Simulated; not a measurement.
Fr48+, 39 electrons, occupied as [Kr] 4d3 (the NIST ground configuration). Calculated with a radial shooting solver on a logarithmic mesh with Libxc functionals: scalar-relativistic Kohn-Sham, XLYP, spin-unpolarised, spherical densities, point nucleus.

Local quantities along the radius. ELF = 1/(1 + alpha^2) is the electron localisation function; alpha = (tau - tau_W)/tau_unif compares the Pauli kinetic energy density with that of the uniform gas; r v_xc is r times the local exchange-correlation potential (hartree bohr). tau is taken from the large components.

r (bohr)	ELF	alpha	r v_xc
0.0009653	1.000	0.02150	-0.1582
0.001247	0.999	0.02380	-0.1779
0.001598	0.999	0.02696	-0.2018
0.002064	0.999	0.03169	-0.2317
0.002666	0.998	0.03886	-0.2672
0.003444	0.997	0.05019	-0.3077
0.004449	0.995	0.06909	-0.3521
0.005747	0.990	0.1028	-0.3982
0.007423	0.973	0.1674	-0.4426
0.009589	0.918	0.2997	-0.4810
0.01229	0.760	0.5618	-0.5094
0.01587	0.487	1.026	-0.5310
0.0205	0.338	1.398	-0.5579
0.02649	0.425	1.164	-0.6340
0.03421	0.647	0.7393	-0.7617
0.0442	0.750	0.5773	-0.8628
0.05709	0.635	0.7589	-0.8986
0.07375	0.367	1.313	-0.8907
0.0945	0.411	1.198	-0.9779
0.1221	0.698	0.6581	-1.171
0.1577	0.732	0.6058	-1.195
0.2037	0.335	1.408	-1.037
0.2631	0.318	1.464	-1.012
0.3399	0.768	0.5491	-1.155
0.4391	0.743	0.5889	-0.9353
0.5672	0.279	1.609	-0.5806
0.7268	0.011	9.352	-0.6276
0.9388	0.000	142.6	-2.037

On this mesh the ELF has minima near r = 0.021, 0.084, 0.23 bohr, which separate the shells, and maxima near 0.044 (0.75), 0.14 (0.76), 0.39 (0.80).

Time and hardware: the calculation behind this took 0.12 s of wall time on one thread (processor not recorded).
